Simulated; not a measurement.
Numerical settings for the hassium ion Hs+, [Rn] 5f14 6d5 7s2. Calculated with a radial shooting solver on a logarithmic mesh with Libxc functionals: scalar-relativistic Kohn-Sham, PBEsol, spin-polarised, spherical densities, point nucleus; open shells are filled with parallel spins first (spin-orbit coupling, left out, can overturn this in heavy ions). The defaults (mesh step 0.008 in ln r, mesh end at 40 bohr or more with all orbitals vanishing there, Anderson mixing 0.5 over 9 steps, residual threshold near 1e-9 with the energy settled to 1e-9 hartree or 1e-11 of itself, here a cap of 62 iterations) give E = -42615.108 hartree and 7s at -14.311 eV in 14 iterations. Run on one thread of a shared host, so times are rough (Arm Neoverse N1): 0.52 s of CPU time, 0.52 s wall, 14 iterations on 2686 mesh points. Changes against that run (0 stands for a change within the tolerance of the run):

setting	iterations	converged	E (mhartree)	e(7s) (meV)	CPU (s)
mesh step in ln r 0.2	4	no	diverged	-	0.02
mesh step in ln r 0.02	14	yes	+0.00385	0	0.23
mesh step in ln r 0.003	14	yes	0	0	1.3
mesh end (bohr) 8	14	yes	+0.308	+15.3	0.49
mesh end (bohr) 3	14	level above zero	+2.18e+03	+2.32e+04	0.42
residual threshold 0.1	11	yes	0	-0.133	0.44
residual threshold 1e-16	62	no	0	0	1
mixing 1	13	yes	0	0	0.48
linear mixing, mixing 0.5	31	yes	0	0	0.9
linear mixing, mixing 0.8	62	no	+11.8	+171	2.6
mixing history 3	18	yes	0	0	0.59
iteration cap 5	5	no	+0.291	+114	0.22

Settled on a wrong energy, with an occupied level pushed above zero by the early mesh end: mesh end (bohr) 3 (+2.18 hartree). Apart from these: no run marked as converged misses the energy by more than 1 mhartree. A mesh that ends early acts as a hard wall.
